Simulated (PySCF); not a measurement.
A GIAO shielding run with PySCF 2.14.0 with density-fitted response routines (density fitting, non-relativistic, gas phase) on `FC(F)[C@@H]1CO[C@@H](F)C1`, C$_{5}$H$_{7}$F$_{3}$O:

```
$ OMP_NUM_THREADS=1 python probes_run.py task.json out

{"job": {"kind": "nmr", "xc": "PBE0", "basis": "pcSseg-1"}, "charge": 0, "multiplicity": 1}
F      1.662527    -0.498837    -1.633089
C      1.770995     0.272588    -0.524590
F      2.762531    -0.247969     0.235039
C      0.477613     0.269775     0.251374
C      0.051932    -1.134931     0.709801
O     -1.357762    -1.198449     0.536268
C     -1.852047     0.031532     0.191700
F     -2.155863     0.760667     1.324689
C     -0.735512     0.736472    -0.550524
H      2.075942     1.284084    -0.846334
H      0.618751     0.924397     1.124792
H      0.511356    -1.923270     0.093521
H      0.309442    -1.321795     1.762810
H     -2.790566    -0.104424    -0.367192
H     -0.870840     1.825976    -0.574043
H     -0.684685     0.354421    -1.581416
```

Hardware: 1 thread of an Arm Neoverse V1, shared host. The job also computes population analyses, field gradients, ring-centre shieldings.

Question: How large is the calculation?

Answer: 72 electrons, 188 basis functions and 973 auxiliary functions.

Question: How long does it take, and how much memory does it need?

Answer: 32 s of wall time, with 14 SCF cycles and 4 response iterations; peak memory 0.95 GiB. Times on a shared host scatter by some tens of per cent.

Question: And these other runs on the same molecule and hardware: GIAO shielding at wB97X-D/pcSseg-1; spin–spin coupling at B3LYP/pcJ-1?

Answer: wB97X-D/pcSseg-1: 188 functions, 34 s; B3LYP/pcJ-1: 313 functions, 100 s.
